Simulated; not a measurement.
A short molecular-dynamics run on InH2(nPr) (C₃H₉In).

```yaml
crystal:
  periodic: [false, false, false]
  atoms:
    - {symbol: In, position_ang: [1.233909, 2.080225, 0.775751]}
    - {symbol: H, position_ang: [2.973688, 2.107148, 0.814549]}
    - {symbol: H, position_ang: [0.373132, 3.592296, 0.705727]}
    - {symbol: C, position_ang: [0.145013, 0.191402, 0.761268]}
    - {symbol: C, position_ang: [-0.194011, -0.295740, -0.648503]}
    - {symbol: C, position_ang: [-0.960236, -1.612389, -0.657109]}
    - {symbol: H, position_ang: [-0.780201, 0.325130, 1.347311]}
    - {symbol: H, position_ang: [0.752285, -0.563044, 1.289102]}
    - {symbol: H, position_ang: [0.729764, -0.417955, -1.242667]}
    - {symbol: H, position_ang: [-0.789683, 0.466876, -1.182107]}
    - {symbol: H, position_ang: [-1.913182, -1.519195, -0.111661]}
    - {symbol: H, position_ang: [-1.191267, -1.943041, -1.682259]}
    - {symbol: H, position_ang: [-0.379215, -2.411723, -0.169411]}
basis:
  gaussian: {orbitals: def2-SVP}
hamiltonian: {xc: {name: PBE}, dispersion: d4}
md: {timestep: 1 fs, n_steps: 15, ensemble: nvt_nose_hoover, temperature: 500, initial_velocities: maxwell_boltzmann, seed: 205}
scf: {omitted_lower_state_checks: [starts]}
```

```sh
$ dft run in.yaml --threads 4 --pin off --events-out ev --progress --plain --max-ram 3916MiB
```

```
step  time (fs)  potential energy (eV)  kinetic (eV)  T (K)  conserved (eV)
   0        0.0             -8423.6515        0.7109    500      -8422.9406
   1        1.0             -8423.5022        0.5708    401      -8422.9314
   2        2.0             -8423.2816        0.3708    261      -8422.9108
   3        3.0             -8423.2716        0.3544    249      -8422.9172
   4        4.0             -8423.3934        0.4597    323      -8422.9339
   5        5.0             -8423.4020        0.4689    330      -8422.9334
   6        6.0             -8423.2735        0.3490    245      -8422.9250
   7        7.0             -8423.1234        0.2062    145      -8422.9178
   8        8.0             -8423.0652        0.1517    107      -8422.9142
   9        9.0             -8423.1549        0.2387    168      -8422.9171
  10       10.0             -8423.3439        0.4175    294      -8422.9276
  11       11.0             -8423.4756        0.5394    379      -8422.9378
  12       12.0             -8423.4113        0.4794    337      -8422.9340
  13       13.0             -8423.2316        0.3198    225      -8422.9144
  14       14.0             -8423.2108        0.2998    211      -8422.9139
  15       15.0             -8423.3577        0.4292    302      -8422.9320
```

Velocities are drawn at the set temperature; a run this short doesn't reach equilibrium.

In the def2 sets In takes a core potential; there is no spin–orbit coupling.

Frames (Å, forces in eV/Å):

```xyz
13
time=0.0 fs
In    1.234    2.080    0.776    0.021    0.049    0.020
H     2.974    2.107    0.815    0.166    0.004    0.001
H     0.373    3.592    0.706   -0.078    0.139   -0.012
C     0.145    0.191    0.761    0.005    0.006   -0.037
C    -0.194   -0.296   -0.649    0.010    0.013    0.045
C    -0.960   -1.612   -0.657    0.013    0.020   -0.010
H    -0.780    0.325    1.347   -0.210    0.047    0.147
H     0.752   -0.563    1.289    0.152   -0.167    0.129
H     0.730   -0.418   -1.243    0.226   -0.019   -0.151
H    -0.790    0.467   -1.182   -0.137    0.193   -0.137
H    -1.913   -1.519   -0.112   -0.235    0.012    0.133
H    -1.191   -1.943   -1.682   -0.064   -0.094   -0.245
H    -0.379   -2.412   -0.169    0.133   -0.202    0.118
13
time=1.0 fs
In    1.234    2.081    0.776   -0.138   -0.028    0.044
H     2.960    2.095    0.824    0.324    0.008    0.001
H     0.388    3.600    0.702   -0.093    0.135   -0.020
C     0.150    0.183    0.763    0.311    0.104   -0.517
C    -0.205   -0.289   -0.651    1.554   -0.968    0.158
C    -0.965   -1.614   -0.654    1.849    0.411   -1.018
H    -0.777    0.309    1.310   -0.697    0.155    0.655
H     0.756   -0.574    1.287    0.131   -0.182    0.122
H     0.752   -0.442   -1.241   -0.514    0.156    0.197
H    -0.766    0.464   -1.184   -0.614    0.746   -0.527
H    -1.862   -1.532   -0.132   -2.395    0.251    1.178
H    -1.155   -1.939   -1.676   -0.266   -0.265   -0.577
H    -0.403   -2.401   -0.158    0.548   -0.525    0.305
13
time=2.0 fs
In    1.234    2.082    0.776   -0.274   -0.084    0.065
H     2.950    2.083    0.833    0.451    0.012    0.002
H     0.401    3.609    0.698   -0.099    0.114   -0.026
C     0.156    0.174    0.764    0.417    0.197   -0.773
C    -0.214   -0.284   -0.654    2.637   -1.683    0.269
C    -0.969   -1.616   -0.651    3.198    0.631   -1.839
H    -0.780    0.295    1.279   -0.923    0.213    0.973
H     0.762   -0.586    1.285    0.063   -0.141    0.079
H     0.770   -0.465   -1.237   -1.030    0.319    0.389
H    -0.747    0.469   -1.190   -0.879    1.056   -0.752
H    -1.834   -1.542   -0.140   -3.967    0.407    1.903
H    -1.121   -1.937   -1.676   -0.411   -0.366   -0.687
H    -0.421   -2.394   -0.143    0.816   -0.674    0.398
13
time=3.0 fs
In    1.234    2.083    0.776   -0.368   -0.118    0.085
H     2.944    2.071    0.842    0.528    0.014    0.003
H     0.414    3.619    0.694   -0.094    0.077   -0.031
C     0.162    0.166    0.764    0.149    0.311   -0.745
C    -0.222   -0.280   -0.656    3.057   -1.849    0.204
C    -0.970   -1.617   -0.650    2.708    0.682   -1.598
H    -0.792    0.282    1.257   -0.718    0.204    1.023
H     0.768   -0.600    1.285   -0.033   -0.063    0.014
H     0.778   -0.485   -1.229   -1.262    0.439    0.418
H    -0.738    0.483   -1.204   -0.800    0.894   -0.642
H    -1.844   -1.548   -0.131   -3.508    0.357    1.478
H    -1.091   -1.939   -1.682   -0.504   -0.386   -0.542
H    -0.431   -2.395   -0.125    0.845   -0.561    0.331
13
time=4.0 fs
In    1.234    2.084    0.776   -0.404   -0.136    0.104
H     2.943    2.060    0.852    0.541    0.017    0.004
H     0.426    3.630    0.689   -0.082    0.028   -0.033
C     0.168    0.158    0.764   -0.424    0.444   -0.517
C    -0.227   -0.277   -0.658    2.883   -1.514   -0.018
C    -0.969   -1.618   -0.650    0.940    0.530   -0.578
H    -0.811    0.272    1.245   -0.171    0.148    0.871
H     0.774   -0.614    1.284   -0.129    0.028   -0.054
H     0.773   -0.500   -1.218   -1.210    0.495    0.304
H    -0.736    0.506   -1.224   -0.464    0.334   -0.240
H    -1.887   -1.551   -0.107   -1.572    0.180    0.253
H    -1.066   -1.944   -1.694   -0.557   -0.337   -0.208
H    -0.433   -2.401   -0.104    0.650   -0.219    0.113
13
time=5.0 fs
In    1.234    2.085    0.776   -0.378   -0.145    0.122
H     2.948    2.048    0.861    0.489    0.022    0.002
H     0.437    3.641    0.684   -0.066   -0.027   -0.034
C     0.174    0.150    0.764   -1.069    0.579   -0.239
C    -0.230   -0.275   -0.661    2.306   -0.962   -0.199
C    -0.967   -1.618   -0.651   -0.641    0.209    0.321
H    -0.831    0.263    1.241    0.465    0.079    0.643
H     0.778   -0.628    1.283   -0.202    0.108   -0.111
H     0.757   -0.511   -1.203   -0.878    0.476    0.059
H    -0.738    0.532   -1.246   -0.075   -0.330    0.246
H    -1.946   -1.552   -0.081    0.289    0.024   -0.835
H    -1.046   -1.953   -1.707   -0.581   -0.245    0.203
H    -0.429   -2.408   -0.081    0.341    0.212   -0.178
13
time=6.0 fs
In    1.234    2.086    0.776   -0.297   -0.154    0.141
H     2.957    2.037    0.870    0.380    0.030   -0.003
H     0.447    3.652    0.679   -0.047   -0.082   -0.033
C     0.179    0.143    0.763   -1.584    0.702   -0.016
C    -0.231   -0.275   -0.663    1.477   -0.433   -0.177
C    -0.966   -1.618   -0.652   -1.551   -0.136    0.791
H    -0.848    0.255    1.244    0.971    0.026    0.437
H     0.781   -0.641    1.281   -0.235    0.162   -0.148
H     0.733   -0.517   -1.188   -0.275    0.373   -0.306
H    -0.741    0.555   -1.266    0.222   -0.859    0.641
H    -2.001   -1.553   -0.063    1.481   -0.066   -1.456
H    -1.032   -1.964   -1.719   -0.583   -0.144    0.571
H    -0.421   -2.414   -0.060    0.040    0.580   -0.443
13
time=7.0 fs
In    1.234    2.087    0.777   -0.176   -0.170    0.161
H     2.969    2.026    0.880    0.233    0.042   -0.012
H     0.457    3.662    0.674   -0.029   -0.130   -0.032
C     0.182    0.137    0.762   -1.875    0.806    0.109
C    -0.230   -0.274   -0.666    0.539   -0.038    0.067
C    -0.965   -1.618   -0.651   -1.961   -0.371    0.942
H    -0.854    0.247    1.250    1.247    0.000    0.292
H     0.781   -0.652    1.278   -0.220    0.183   -0.158
H     0.706   -0.520   -1.176    0.511    0.203   -0.742
H    -0.742    0.570   -1.280    0.378   -1.155    0.872
H    -2.043   -1.555   -0.058    2.098   -0.106   -1.697
H    -1.023   -1.976   -1.725   -0.566   -0.059    0.810
H    -0.414   -2.414   -0.044   -0.180    0.795   -0.612
13
time=8.0 fs
In    1.234    2.087    0.777   -0.031   -0.199    0.180
H     2.984    2.015    0.889    0.069    0.056   -0.023
H     0.467    3.671    0.668   -0.015   -0.167   -0.030
C     0.185    0.131    0.761   -1.915    0.888    0.125
C    -0.230   -0.274   -0.668   -0.239    0.142    0.403
C    -0.967   -1.619   -0.650   -2.075   -0.433    0.910
H    -0.849    0.239    1.260    1.265    0.004    0.224
H     0.779   -0.662    1.273   -0.161    0.170   -0.145
H     0.684   -0.521   -1.171    1.218    0.032   -1.108
H    -0.739    0.574   -1.285    0.389   -1.202    0.929
H    -2.064   -1.558   -0.070    2.312   -0.110   -1.686
H    -1.020   -1.989   -1.723   -0.529   -0.009    0.875
H    -0.408   -2.407   -0.033   -0.287    0.827   -0.654
13
time=9.0 fs
In    1.234    2.088    0.777    0.119   -0.241    0.197
H     3.000    2.005    0.898   -0.093    0.071   -0.035
H     0.476    3.679    0.662   -0.007   -0.190   -0.028
C     0.185    0.125    0.761   -1.700    0.941    0.032
C    -0.229   -0.274   -0.670   -0.488    0.004    0.633
C    -0.970   -1.619   -0.649   -1.949   -0.310    0.743
H    -0.832    0.231    1.271    1.024    0.037    0.241
H     0.776   -0.670    1.266   -0.066    0.133   -0.115
H     0.673   -0.521   -1.177    1.480   -0.038   -1.205
H    -0.733    0.566   -1.282    0.255   -0.998    0.809
H    -2.064   -1.561   -0.099    2.171   -0.084   -1.466
H    -1.022   -2.002   -1.713   -0.469   -0.003    0.754
H    -0.404   -2.392   -0.028   -0.276    0.679   -0.559
13
time=10.0 fs
In    1.233    2.089    0.777    0.262   -0.295    0.210
H     3.014    1.996    0.907   -0.237    0.086   -0.048
H     0.486    3.684    0.655   -0.005   -0.197   -0.027
C     0.184    0.121    0.760   -1.240    0.953   -0.165
C    -0.229   -0.273   -0.672   -0.052   -0.502    0.671
C    -0.975   -1.620   -0.647   -1.473   -0.026    0.393
H    -0.805    0.223    1.285    0.548    0.092    0.348
H     0.772   -0.677    1.259    0.049    0.086   -0.079
H     0.677   -0.522   -1.194    1.139    0.042   -0.938
H    -0.724    0.549   -1.271   -0.022   -0.543    0.510
H    -2.042   -1.566   -0.141    1.568   -0.022   -1.005
H    -1.028   -2.016   -1.696   -0.384   -0.045    0.463
H    -0.404   -2.370   -0.029   -0.153    0.371   -0.332
13
time=11.0 fs
In    1.233    2.090    0.777    0.386   -0.358    0.218
H     3.027    1.987    0.915   -0.353    0.100   -0.058
H     0.495    3.688    0.649   -0.010   -0.189   -0.026
C     0.183    0.117    0.760   -0.605    0.919   -0.433
C    -0.229   -0.273   -0.673    0.807   -1.268    0.614
C    -0.981   -1.622   -0.644   -0.392    0.342   -0.226
H    -0.773    0.216    1.302   -0.075    0.159    0.522
H     0.768   -0.683    1.250    0.165    0.049   -0.049
H     0.692   -0.523   -1.220    0.429    0.210   -0.431
H    -0.715    0.527   -1.255   -0.413    0.114    0.063
H    -2.006   -1.570   -0.193    0.282    0.092   -0.232
H    -1.038   -2.029   -1.674   -0.269   -0.127    0.048
H    -0.405   -2.345   -0.033    0.048   -0.043   -0.009
13
time=12.0 fs
In    1.233    2.091    0.778    0.486   -0.426    0.218
H     3.036    1.979    0.923   -0.435    0.112   -0.066
H     0.505    3.689    0.642   -0.022   -0.168   -0.025
C     0.180    0.114    0.759    0.029    0.849   -0.673
C    -0.228   -0.274   -0.673    1.630   -2.010    0.545
C    -0.987   -1.622   -0.642    1.420    0.663   -1.085
H    -0.741    0.211    1.324   -0.653    0.213    0.679
H     0.766   -0.688    1.242    0.261    0.037   -0.032
H     0.711   -0.521   -1.250   -0.289    0.365    0.105
H    -0.711    0.505   -1.238   -0.809    0.792   -0.406
H    -1.967   -1.574   -0.247   -1.737    0.255    0.800
H    -1.051   -2.044   -1.652   -0.125   -0.222   -0.395
H    -0.405   -2.320   -0.038    0.246   -0.460    0.333
13
time=13.0 fs
In    1.233    2.091    0.778    0.556   -0.494    0.211
H     3.040    1.973    0.930   -0.479    0.121   -0.069
H     0.514    3.690    0.635   -0.041   -0.137   -0.024
C     0.178    0.112    0.757    0.432    0.768   -0.731
C    -0.226   -0.277   -0.674    2.031   -2.350    0.371
C    -0.992   -1.623   -0.640    3.194    0.811   -1.781
H    -0.716    0.208    1.353   -0.946    0.225    0.675
H     0.767   -0.693    1.233    0.322    0.059   -0.030
H     0.727   -0.516   -1.279   -0.799    0.450    0.531
H    -0.714    0.492   -1.225   -1.018    1.172   -0.667
H    -1.944   -1.575   -0.293   -3.619    0.412    1.663
H    -1.065   -2.061   -1.634    0.033   -0.285   -0.734
H    -0.403   -2.299   -0.038    0.334   -0.754    0.586
13
time=14.0 fs
In    1.233    2.092    0.778    0.592   -0.558    0.195
H     3.041    1.967    0.936   -0.484    0.125   -0.067
H     0.523    3.689    0.627   -0.064   -0.097   -0.023
C     0.176    0.110    0.755    0.492    0.700   -0.502
C    -0.222   -0.281   -0.674    1.838   -2.047   -0.024
C    -0.994   -1.622   -0.640    3.287    0.747   -1.760
H    -0.699    0.207    1.388   -0.839    0.180    0.411
H     0.770   -0.698    1.223    0.340    0.114   -0.039
H     0.735   -0.506   -1.304   -1.043    0.456    0.794
H    -0.727    0.489   -1.219   -0.889    1.028   -0.566
H    -1.956   -1.573   -0.324   -3.648    0.456    1.764
H    -1.078   -2.080   -1.622    0.183   -0.264   -0.846
H    -0.398   -2.286   -0.034    0.236   -0.840    0.662
13
time=15.0 fs
In    1.233    2.093    0.778    0.590   -0.615    0.173
H     3.036    1.963    0.942   -0.451    0.126   -0.060
H     0.531    3.686    0.620   -0.090   -0.053   -0.022
C     0.175    0.109    0.752    0.314    0.648   -0.041
C    -0.217   -0.287   -0.673    1.133   -1.234   -0.525
C    -0.994   -1.621   -0.641    1.605    0.467   -1.173
H    -0.691    0.207    1.428   -0.453    0.090   -0.063
H     0.777   -0.701    1.214    0.317    0.193   -0.049
H     0.733   -0.493   -1.320   -1.026    0.392    0.883
H    -0.748    0.496   -1.218   -0.477    0.470   -0.193
H    -2.003   -1.566   -0.338   -1.729    0.361    1.214
H    -1.090   -2.103   -1.619    0.302   -0.131   -0.685
H    -0.390   -2.280   -0.023   -0.037   -0.713    0.542
```

Run time 17 s (4 threads of Arm Neoverse V2 on a shared host).
